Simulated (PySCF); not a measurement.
**Ga(NHMe2)Et3: computed shieldings and shifts**

Ga(NHMe2)Et3, C8H22GaN, point group C1.

Bonds: Ga1-N2, Ga1-C12, Ga1-C19, Ga1-C26, N2-C3, N2-C4, C12-C13, C19-C20, C26-C27. N2 carries H5; C3 carries H6, H7, H8; C4 carries H9, H10, H11; C12 carries H14, H15; C13 carries H16, H17, H18; C19 carries H21, H22; C20 carries H23, H24, H25; C26 carries H28, H29; C27 carries H30, H31, H32.

GIAO calculations in PySCF 2.14 on the PBE0-D3(BJ)/def2-SVP structure: isolated species, non-relativistic, equivalent atoms averaged; basis pcSseg-1 (pcSseg-2 on Ga).

**Question.** Give the isotropic shieldings (ppm) with B3LYP, PBE, PBE0.

**Answer.** 
```csv
atoms,environment,B3LYP,PBE,PBE0
Ga1,"Ga bonded to 3 C, N",1326,1283,1356
N2,"nitrogen bonded to 2 C, Ga, H",216.8,214.5,224.9
C3/C4,"carbon bonded to N, 3 H",141.5,141.9,147.3
C13/C20/C27,"carbon bonded to C, 3 H",166.1,167.0,172.0
C12/C19/C26,"carbon bonded to C, Ga, 2 H",176.9,177.1,183.8
H6/H7/H8/H9/H10/H11,hydrogen on a carbon bonded to N,29.09,28.89,28.99
H5,"hydrogen on a nitrogen bonded to 2 C, Ga",30.21,29.88,30.12
H16/H17/H18/H23/H24/H25/H30/H31/H32,hydrogen on a carbon bonded to C,30.28,30.07,30.20
H14/H15/H21/H22/H28/H29,"hydrogen on a carbon bonded to C, Ga",31.23,30.91,31.16
HOMO–LUMO gap (eV),–,6.31,4.77,6.84
```

**Question.** And the chemical shifts, against references computed in the same way?

**Answer.** 
```tsv
atoms	nucleus, reference	B3LYP	PBE	PBE0
Ga1	⁷¹Ga, [Ga(H2O)6]3+	473	465	461
N2	¹⁵N, NH3	46.7	50.6	40.8
C3/C4	¹³C, TMS	37.8	38.1	37.1
C13/C20/C27	¹³C, TMS	13.2	13.0	12.4
C12/C19/C26	¹³C, TMS	2.4	3.0	0.6
H6/H7/H8/H9/H10/H11	¹H, TMS	2.30	2.30	2.27
H5	¹H, TMS	1.17	1.32	1.14
H16/H17/H18/H23/H24/H25/H30/H31/H32	¹H, TMS	1.10	1.12	1.07
H14/H15/H21/H22/H28/H29	¹H, TMS	0.16	0.28	0.11
```

**Question.** Which part of the shielding of Ga1 depends on the functional?

**Answer.** Diamagnetic: B3LYP 2649, PBE 2650, PBE0 2649 ppm; paramagnetic: B3LYP -1323, PBE -1367, PBE0 -1293 ppm. The diamagnetic part, set mainly by inner electrons, hardly moves; the paramagnetic part goes with low-lying magnetically allowed excitations and carries the spread.

Relativistic effects, spin–orbit coupling among them, are left out; they matter for Ga and for the light atoms bonded to it. Experimental scales use liquid or dissolved standards, which lie at an offset from isolated NH3 (liquid NH3: subtract about 20 ppm).

Wall times with 32 atoms in the input: B3LYP/pcSseg-1 Ga:pcSseg-2 NMR shielding, 38 s; PBE/pcSseg-1 Ga:pcSseg-2 NMR shielding, 50 s; PBE0/pcSseg-1 Ga:pcSseg-2 NMR shielding, 53 s. They ran on 2 threads of AMD EPYC 9R45. Each time covers all that its run computed. The hosts were shared with other jobs.
